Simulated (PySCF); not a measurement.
Species: NbCp2(CCH)2, C14H12Nb (doublet state).
Cartesian coordinates in Å at the PBE0-D3(BJ)/def2-SVP level; atoms count from 1:
```
atom  x, y, z in Å
Nb1    0.017   -0.001    0.003
C2    -1.738    0.302    1.563
C3    -0.758    1.289    1.856
C4     0.402    0.614    2.324
C5     0.143   -0.774    2.313
C6    -1.176   -0.977    1.832
H7    -2.749    0.493    1.208
H8    -0.868    2.367    1.748
H9     1.341    1.084    2.603
H10    0.848   -1.555    2.582
H11   -1.666   -1.941    1.703
C12   -1.804   -0.461   -1.511
C13   -0.661   -1.112   -2.024
C14    0.291   -0.111   -2.364
C15   -0.286    1.160   -2.096
C16   -1.571    0.945   -1.554
H17   -2.705   -0.949   -1.143
H18   -0.511   -2.186   -2.105
H19    1.296   -0.289   -2.742
H20    0.200    2.121   -2.238
H21   -2.263    1.719   -1.225
C22    1.722    1.278   -0.072
C23    2.673    2.054   -0.131
H24    3.521    2.713   -0.182
C25    1.346   -1.668   -0.050
C26    2.074   -2.656   -0.112
H27    2.730   -3.506   -0.166
```

Method: PBE0-D3(BJ)/def2-SVP geometry optimisation, gas phase, def2 core potentials past Kr (PySCF 2.14.0).

Problem. Which atoms are bound to Nb1, and at what distances?

Solution. 12 atoms: C22 2.133 Å, C25 2.133 Å, C2 2.367 Å, C14 2.386 Å, C3 2.386 Å, C6 2.392 Å, C13 2.409 Å, C12 2.412 Å, C16 2.417 Å, C15 2.418 Å, C4 2.431 Å, C5 2.439 Å. The nearest atom not counted as bound is H19, at 3.04 Å.

Problem. List the angles at Nb1, the widest 15.

Solution. 
```tsv
angle	degrees	distance of the outer atoms (Å)
C5–Nb1–C15	168.8	4.83
C4–Nb1–C13	164.7	4.80
C4–Nb1–C14	160.1	4.74
C5–Nb1–C14	156.8	4.73
C3–Nb1–C14	146.4	4.57
C3–Nb1–C13	144.2	4.56
C6–Nb1–C15	142.9	4.56
C6–Nb1–C14	142.9	4.53
C5–Nb1–C16	140.2	4.57
C4–Nb1–C12	140.1	4.55
C2–Nb1–C14	138.2	4.44
C4–Nb1–C15	136.7	4.51
C16–Nb1–C25	134.3	4.20
C12–Nb1–C22	134.1	4.19
C6–Nb1–C22	132.1	4.14
```

Problem. Describe the arrangement about Nb1 in numbers.

Solution. Angles from 33.7° to 168.8°. Some of the bound atoms are bonded to each other. The Nb–C distances aren't all alike: 2.133 to 2.439 Å.

Problem. What are the other bond lengths?

Solution. C2–C3 and 5 like bonds 1.423 Å; C4–C5 and 3 like bonds 1.413 Å; C22–C23, C25–C26 1.228 Å. (A selection.)

Problem. Give some angles away from the centre.

Solution. Nb1–C2–C3 73.3°, C3–C2–C6 108.2°, Nb1–C3–C2 71.9°, Nb1–C3–C4 74.6°, Nb1–C22–C23 177.5°.

Problem. What are the rotational constants (commonest isotopes, rigid rotor)?

Solution. A = 718.5, B = 609.2, C = 569.1 MHz: an asymmetric top.

Point group: near Cs, missed by 0.21 Å at most; the miss may be what the optimiser left on a soft mode. Charge 0, doublet. ⟨S²⟩ = 0.764 (exact for a doublet: 0.75). PBE0-D3(BJ)/def2-SVP frequencies: not computed here.

Time: 86 min; peak memory 2.1 GiB. Hardware: one thread of an Arm Neoverse V1, shared host with 32 logical CPUs at a one-minute load of 24. That covers the optimisation of the geometry.
